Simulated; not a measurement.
TiC₄N₄O₄⁻, that is Ti(NCO)4 with one electron more. Charge -1, multiplicity 2. Geometry PBE-D4/def2-SVP, that of the neutral singlet.

```xyz
13

Ti    0.004    0.004   -0.004
N    -0.008   -1.704    0.767
C    -0.017   -2.813    1.282
O    -0.024   -3.883    1.777
N    -1.023    1.170    1.045
C    -1.696    1.922    1.734
O    -2.345    2.648    2.399
N    -0.720   -0.085   -1.731
C    -1.211   -0.142   -2.849
O    -1.683   -0.198   -3.928
N     1.767    0.635   -0.097
C     2.922    1.031   -0.165
O     4.035    1.415   -0.230
```

B3LYP takes the VWN-RPA correlation. Single mean-field runs in def2-TZVP are fitted with def2-universal-jkfit. At PBE-D4/def2-TZVP the highest occupied level of the charge -1 doublet lies above zero (up to 0.69 eV). By energy differences its removal costs 1.88 eV (vertical, to the charge 0 singlet, at PBE-D4/def2-TZVP); self-interaction error and the lack of diffuse functions both raise the level. At PBE-D4/def2-TZVP the gap within one spin of the charge -1 doublet nearly closes, so an electron or hole may be smeared out by delocalisation error.

Q: Estimate the α-spin orbital energies around the gap (eV) with PBE-D4/def2-TZVP, B3LYP-D4/def2-TZVP, PBE0-D4/def2-TZVP.

A: 
| orbital | PBE-D4/def2-TZVP | B3LYP-D4/def2-TZVP | PBE0-D4/def2-TZVP |
| --- | --- | --- | --- |
| HOMO−5 | -3.79 | -4.95 | -5.21 |
| HOMO−4 | -3.78 | -4.94 | -5.19 |
| HOMO−3 | -3.21 | -4.33 | -4.58 |
| HOMO−2 | -3.21 | -4.31 | -4.55 |
| HOMO−1 | -3.19 | -4.30 | -4.55 |
| HOMO | 0.69 | -0.68 | -0.99 |
| LUMO | 0.78 | 1.56 | 1.81 |
| LUMO+1 | 1.74 | 2.47 | 2.73 |
| LUMO+2 | 1.76 | 2.49 | 2.74 |
| LUMO+3 | 1.98 | 2.78 | 3.04 |
| LUMO+4 | 2.60 | 2.92 | 3.19 |
| LUMO+5 | 4.15 | 4.64 | 5.01 |
| β HOMO | -3.17 | -4.29 | -4.54 |
| β LUMO | 1.09 | 1.90 | 2.20 |

Wall-clock times with 13 atoms in the input: B3LYP-D4/def2-TZVP single point, 6 s; PBE0-D4/def2-TZVP single point, 8 s; PBE-D4/def2-TZVP single point, 8.5 s. They ran on one NVIDIA H100 GPU, with 2 threads of AMD EPYC 7R13. Launch command: `dft run in.yaml --threads 2 --pin off --events-out ev --progress --plain --max-ram 22528MiB --backend cuda --devices 0, --max-vram 18GiB`. Each time covers all that its run computed. The hosts and some GPUs were shared, and the program was a development build.
